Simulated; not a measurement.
Cn I, 112 electrons, occupied as [Rn] 5f14 6d10 7s2 (a chosen configuration; the ground configuration is not known). Calculated with a radial shooting solver on a logarithmic mesh with Libxc functionals: scalar-relativistic Kohn-Sham, B86b exchange with PBE correlation, spin-polarised, spherical densities, finite nucleus; Fermi nuclear charge, rms radius 6.07 fm (estimated from 0.836 A^(1/3) + 0.57 fm).

Unscreened Slater integrals over Kohn-Sham orbitals (hartree). They are taken over the spin-up orbitals.

integral,value
"F0(6d,6d)",0.51843
"F2(6d,6d)",0.27063
"F4(6d,6d)",0.17965
"F0(6d,7s)",0.41714
"G2(6d,7s)",0.14674
"F0(6d,6p)",0.60609
"F2(6d,6p)",0.29084
"G1(6d,6p)",0.32254
"G3(6d,6p)",0.20274
"F0(6d,5f)",0.65887
"F2(6d,5f)",0.18939
"F4(6d,5f)",0.092932
"G1(6d,5f)",0.061255
"G3(6d,5f)",0.055764
"G5(6d,5f)",0.045240
"F0(7s,7s)",0.36741
"F0(7s,6p)",0.45200
"G1(7s,6p)",0.048991
"F0(7s,5f)",0.47311
"G3(7s,5f)",0.018225
"F0(6p,6p)",0.77096
"F2(6p,6p)",0.42229
"F0(6p,5f)",0.90548
"F2(6p,5f)",0.36511
"G2(6p,5f)",0.17215
"G4(6p,5f)",0.13819
"F0(5f,5f)",1.2713
"F2(5f,5f)",0.64933
"F4(5f,5f)",0.43381
"F6(5f,5f)",0.32282

Cost: the calculation behind this took 0.37 s of wall time on one thread (processor not recorded).
